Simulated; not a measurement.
Born–Oppenheimer molecular dynamics of BClFH$_{2}$N (6 atoms, charge 0, multiplicity 1). It starts from a relaxed structure.

Method: RKS BHLYP/6-31G*.

| Quantity | Value |
| --- | --- |
| ensemble | NVT, Nosé–Hoover chain |
| time step | 1 fs |
| steps asked | 166 |
| set temperature | 200 K |
| thermostat | time constant 50 fs, chain length 5 |
| seed | 214504 |

Frames 2 fs apart, positions in Å, forces in eV/Å.

Velocities at 40 fs (Å/ps):

```
B 2.79 -0.57 2.33
N -3.14 0.55 0.53
H -3.38 -7.79 11.96
H 13.17 1.57 7.49
F -3.51 -0.28 -2.68
Cl 1.99 0.28 -0.04
```

```xyz
6
Properties=species:S:1:pos:R:3:forces:R:3 time_fs=40 energy_less_start_eV=0.059 T=126
B -0.023 0.003 0.084 0.72 0.13 -1.52
N -0.032 0.004 1.443 1.50 0.16 1.37
H -0.833 -0.195 1.993 -0.29 0.07 0.28
H 0.849 0.139 1.954 -1.06 -0.26 -0.42
F 1.133 0.119 -0.595 -0.86 -0.02 0.43
Cl -1.535 -0.116 -0.822 -0.02 -0.08 -0.15
6
Properties=species:S:1:pos:R:3:forces:R:3 time_fs=42 energy_less_start_eV=0.064 T=123
B -0.016 0.002 0.086 0.24 0.10 -1.38
N -0.036 0.005 1.446 1.14 0.00 2.01
H -0.841 -0.209 2.019 0.43 0.26 -0.35
H 0.852 0.137 1.959 -1.25 -0.28 -0.53
F 1.125 0.119 -0.600 -0.53 0.00 0.38
Cl -1.531 -0.116 -0.822 -0.03 -0.09 -0.13
6
Properties=species:S:1:pos:R:3:forces:R:3 time_fs=44 energy_less_start_eV=0.038 T=175
B -0.008 0.002 0.084 -0.39 0.05 -0.67
N -0.037 0.006 1.455 -0.45 -0.25 0.52
H -0.836 -0.213 2.034 0.33 0.25 -0.44
H 0.811 0.125 1.947 0.59 0.01 0.52
F 1.116 0.118 -0.604 -0.05 0.04 0.20
Cl -1.527 -0.115 -0.822 -0.04 -0.09 -0.12
6
Properties=species:S:1:pos:R:3:forces:R:3 time_fs=46 energy_less_start_eV=0.065 T=134
B -0.002 0.001 0.078 -0.96 0.01 0.27
N -0.039 0.007 1.465 -0.40 -0.14 -1.21
H -0.820 -0.208 2.034 -0.57 0.00 0.09
H 0.791 0.112 1.953 1.54 0.14 1.02
F 1.106 0.118 -0.608 0.48 0.09 -0.04
Cl -1.523 -0.115 -0.823 -0.08 -0.10 -0.13
6
Properties=species:S:1:pos:R:3:forces:R:3 time_fs=48 energy_less_start_eV=0.053 T=159
B 0.002 0.001 0.074 -1.29 -0.01 1.02
N -0.042 0.007 1.473 1.71 0.14 -0.61
H -0.824 -0.203 2.035 -0.73 -0.05 0.20
H 0.821 0.103 1.994 -0.43 -0.09 -0.21
F 1.098 0.117 -0.612 0.91 0.12 -0.24
Cl -1.519 -0.115 -0.823 -0.17 -0.10 -0.16
6
Properties=species:S:1:pos:R:3:forces:R:3 time_fs=50 energy_less_start_eV=0.086 T=106
B 0.000 0.001 0.073 -1.24 0.01 1.38
N -0.041 0.008 1.479 1.60 -0.04 0.39
H -0.853 -0.199 2.043 0.28 0.19 -0.44
H 0.839 0.092 2.029 -1.41 -0.17 -0.88
F 1.091 0.117 -0.617 1.06 0.12 -0.29
Cl -1.515 -0.115 -0.824 -0.29 -0.10 -0.17
6
Properties=species:S:1:pos:R:3:forces:R:3 time_fs=52 energy_less_start_eV=0.053 T=170
B -0.005 0.000 0.077 -0.80 0.06 1.33
N -0.036 0.009 1.486 -0.15 -0.27 -0.22
H -0.873 -0.188 2.035 0.71 0.27 -0.63
H 0.807 0.074 2.034 -0.22 -0.04 -0.19
F 1.086 0.117 -0.622 0.87 0.08 -0.13
Cl -1.511 -0.115 -0.825 -0.41 -0.11 -0.17
6
Properties=species:S:1:pos:R:3:forces:R:3 time_fs=54 energy_less_start_eV=0.066 T=158
B -0.014 0.000 0.086 -0.08 0.15 0.89
N -0.031 0.009 1.492 -1.37 -0.23 -1.93
H -0.870 -0.167 2.004 -0.09 0.07 0.01
H 0.769 0.054 2.034 1.61 0.10 0.96
F 1.083 0.118 -0.628 0.45 0.02 0.19
Cl -1.508 -0.115 -0.826 -0.52 -0.10 -0.13
6
Properties=species:S:1:pos:R:3:forces:R:3 time_fs=56 energy_less_start_eV=0.051 T=188
B -0.023 0.001 0.098 0.70 0.22 0.10
N -0.029 0.008 1.493 0.39 -0.03 -1.30
H -0.870 -0.143 1.974 -0.86 -0.10 0.64
H 0.783 0.037 2.065 0.40 0.04 0.11
F 1.080 0.118 -0.633 -0.02 -0.04 0.55
Cl -1.505 -0.115 -0.828 -0.61 -0.10 -0.09
6
Properties=species:S:1:pos:R:3:forces:R:3 time_fs=58 energy_less_start_eV=0.088 T=127
B -0.030 0.002 0.110 1.25 0.25 -0.82
N -0.026 0.007 1.491 0.87 -0.13 0.81
H -0.898 -0.121 1.964 0.11 0.04 0.26
H 0.812 0.021 2.100 -1.21 0.01 -1.04
F 1.078 0.118 -0.638 -0.35 -0.09 0.84
Cl -1.503 -0.115 -0.829 -0.66 -0.08 -0.03
6
Properties=species:S:1:pos:R:3:forces:R:3 time_fs=60 energy_less_start_eV=0.106 T=97
B -0.033 0.004 0.120 1.43 0.24 -1.49
N -0.021 0.006 1.492 -0.61 -0.24 1.37
H -0.923 -0.098 1.964 1.07 0.11 -0.19
H 0.801 0.005 2.100 -0.76 0.05 -0.72
F 1.074 0.118 -0.641 -0.48 -0.11 0.99
Cl -1.501 -0.116 -0.831 -0.65 -0.06 0.04
6
Properties=species:S:1:pos:R:3:forces:R:3 time_fs=62 energy_less_start_eV=0.108 T=97
B -0.030 0.007 0.126 1.25 0.19 -1.66
N -0.017 0.004 1.495 -2.05 -0.12 -0.29
H -0.911 -0.070 1.959 0.52 0.01 0.08
H 0.765 -0.009 2.074 1.25 0.06 0.75
F 1.070 0.118 -0.642 -0.37 -0.10 0.99
Cl -1.500 -0.116 -0.832 -0.59 -0.03 0.12
```

Of the whole run (166 fs, mean temperature of the second half 200 K): The conserved energy stayed within 1.8 meV per atom of its start (net change 0.52 meV per atom), so the integration is sound. A run of 0.17 ps of so small a system gives no equilibrium averages.

Time of the run: 4.6 min on 1 thread of Intel(R) Xeon(R) Platinum 8488C (Sapphire Rapids) (shared host), peak memory 0.14 GiB.
